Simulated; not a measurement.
Reactions of CH5CdNO, SMILES `C[O][Cd][NH2]`.

Computed with an electronic-structure code on PBE0-D4/def2-TZVP structures; ΔE is electronic, products minus reactants. CBS: MP2 limit from def2 TZ/QZ plus the TZ coupled-cluster correction, frozen cores. This one scheme is used for every species, atoms too. Functionals use def2-TZVPP. B3LYP here is the variant with VWN-RPA as its local correlation; programs differ in this. Open shells (•) are unrestricted, without spin–orbit coupling. Spin–orbit coupling would lower the free atoms: a little for C, O. def2 core potentials past Kr. Bonds to Cd, Ge, Mo, Se are less sure, by a few kJ/mol each and by 10 to 20 or more in all where they break to atoms, as the def2 sets lack core-valence functions. Scalar relativity is left out up to krypton. Each species was taken in one conformer, which may not be the lowest.

```tsv
reaction	CCSD(T)/CBS(def2) (kcal/mol)
`C[O][Cd][NH2]` + H₂O → `C[O][Cd][OH]` + NH₃	-2.9
`C[O][Cd][NH2]` + HCl → `C[O][Cd][Cl]` + NH₃	-31.2
`C[O][Cd][NH2]` + CH₃SH → `C[S][Cd][NH2]` + CH₃OH	-19.7
`C[O][Cd][NH2]` + H–F → `[NH2][Cd][F]` + CH₃OH	-9.6
`C[O][Cd][NH2]` + `CO[SiH2][SeH]` → `CO[SiH](C)[SeH]` + `[NH2][Cd][OH]`	?
`C[O][Cd][NH2]` + HCl → `[NH2][Cd][Cl]` + CH₃OH	?
`C[O][Cd][NH2]` → C• + Cd (atom) + 5 H• + N• + O•	672.0
`C[O][Cd][NH2]` + `C[N]=[Mo](=[O])([OH])[F]` → `[NH2][Cd][OH]` + `C[N]=[Mo](=[O])([F])[O]C`	-5.7
`C[O][Cd][NH2]` + H–F → `C[O][Cd][F]` + NH₃	-9.7
`C[O][Cd][NH2]` + `C[O][GeH]([OH])[Cl]` → `C[O][GeH]([Cl])[O]C` + `[NH2][Cd][OH]`	?
```

(1) Fill in the missing values. (Best estimate.)

Largest T1 diagnostic: 0.022, for `C[N]=[Mo](=[O])([OH])[F]`.

Answers

(1) The calculation gave: `C[O][Cd][NH2]` + `CO[SiH2][SeH]` → `CO[SiH](C)[SeH]` + `[NH2][Cd][OH]`: -30.7 kcal/mol; `C[O][Cd][NH2]` + HCl → `[NH2][Cd][Cl]` + CH₃OH: -30.4 kcal/mol; `C[O][Cd][NH2]` + `C[O][GeH]([OH])[Cl]` → `C[O][GeH]([Cl])[O]C` + `[NH2][Cd][OH]`: -3.2 kcal/mol.

Wall-clock times of runs on species here (2 to 13 atoms): PBE0-D4/def2-TZVPP single point (20 runs), 0.15 to 11 s each on 2 to 8 threads, plus one NVIDIA H100 GPU for 3 of the runs; PBE0-D4/def2-TZVP vibrational analysis (18 runs), 0.8 s to 3.1 min each on 2 to 8 threads, plus one NVIDIA H100 GPU for one of the runs. They ran on various AMD EPYC, Arm Neoverse and Intel Xeon processors (where recorded). Some hosts and some GPUs were shared, and the program was a development build.
